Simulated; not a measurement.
Computed with an electronic-structure code on PBE0-D4/def2-TZVP structures; ΔE is electronic, products minus reactants. CCSD(T)/CBS adds triple-zeta CCSD(T) − MP2 to the extrapolated MP2 energy (def2 sets, frozen cores). This one scheme is used for every species. Functionals use def2-TZVPP. B3LYP here is the variant with VWN-RPA as its local correlation; programs differ in this. Elements past krypton have def2 core potentials. For Sb outer-core shells are correlated without core-valence functions, which leaves a few kJ/mol of doubt a bond. One conformer a species, not always the lowest.

Consider the ligand exchange at the Sb–Cl bond: `[SiH3][SbH][Cl]` + CH₃OH → `C[O][SbH][SiH3]` + HCl.

`[SiH3][SbH][Cl]`:

Cartesian coordinates in Å:
```
Si -0.470 0.444 0.758
Sb -0.238 -0.697 -1.550
Cl 1.849 0.338 -1.975
H -0.774 1.881 0.539
H 0.784 0.299 1.536
H -1.601 -0.188 1.490
H 0.449 -2.076 -0.798
```

CH₃OH:

Cartesian coordinates in Å:
```
C -0.051 0.295 0.192
O 0.666 -0.784 -0.361
H 0.653 0.871 0.795
H -0.867 -0.036 0.846
H -0.465 0.960 -0.576
H 0.065 -1.307 -0.895
```

`C[O][SbH][SiH3]`:

```xyz
11

C    -0.116    2.123    0.822
O    -0.147    1.031   -0.061
Sb    1.262   -0.345    0.158
Si   -0.125   -2.025   -1.224
H    -0.370    1.829    1.850
H     0.861    2.626    0.843
H    -0.861    2.849    0.485
H     0.624   -1.018    1.613
H    -1.540   -2.032   -0.776
H    -0.055   -1.658   -2.662
H     0.467   -3.379   -1.048
```

HCl:

```xyz
2

Cl   -0.550   -0.238    0.222
H     0.550    0.238   -0.222
```

```csv
level,ΔE (kcal/mol),difference from CCSD(T)/CBS
B97M-V,16.0,-0.5
B3LYP-D4,16.9,0.4
PBE-QIDH,17.8,1.3
revPBE,17.8,1.3
BLYP,16.7,0.2
PBE0,18.7,2.2
BHLYP,18.7,2.2
LC-ωPBE,17.2,0.7
CCSD(T)/def2-SVP,15.5,-1.0
HF/CBS(def2),19.9,3.4
CCSD(T)/CBS,16.5,0
```

Largest T1 diagnostic among the species: 0.014.

From PBE to PBE0 (25 % exact exchange), in def2-TZVPP and without D4, ΔE moves by +1.4 kcal/mol. Leaving LDA and LC-ωPBE aside and taking each functional with its dispersion term where it has one, the values, not all of them listed here, spread over 2.8 kcal/mol, from BLYP-D4 to HSE06-D4. LDA lies −1.2 kcal/mol from PBE without D4. At CCSD(T), def2-SVP lies −1.0 kcal/mol from the extrapolated value and def2-TZVPP −1.4 kcal/mol.

CCSD(T)/CBS has its own doubt, a few kJ/mol and more with outer-core shells, so smaller differences from it don't rank the levels.

Wall-clock times of runs on species here (2 to 11 atoms): CCSD(T)/def2-SVP single point (4 runs), 0.1 to 8 s each; PBE0-D4/def2-TZVPP single point (4 runs), 0.2 to 3.5 s each; B3LYP-D4/def2-TZVPP single point (4 runs), 0.25 to 5.5 s each; B97M-V/def2-TZVPP single point (4 runs), 0.7 to 12 s each; PBE0-D4/def2-TZVP relaxation (4 runs), 0.65 to 68 s each; PBE0-D4/def2-TZVP vibrational analysis (4 runs), 1.5 s to 2.7 min each. They ran on 2 to 4 threads of AMD EPYC 9R45 or Arm Neoverse V1 (where recorded). Some hosts were shared, so the times are rough. The program was a development build.
